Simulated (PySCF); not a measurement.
Here is a job for PySCF.
```python
from pyscf import gto, scf, dft

mol = gto.Mole()
mol.atom = '''
    Sb    0.00000000    0.00000000    0.00000000
'''
mol.basis = 'def2-svp'
mol.ecp = {'Sb': 'def2-svp'}
mol.spin = 3
mol.verbose = 3
mol.build()

mf = dft.UKS(mol)
mf.xc = 'pbe0'
mf.kernel()
```

Question: Give the total energy at the level PBE0/def2-SVP in PySCF.

Answer: -240.2182 Eh

This value belongs to the state on which the SCF converged, which isn't shown to be the lowest.
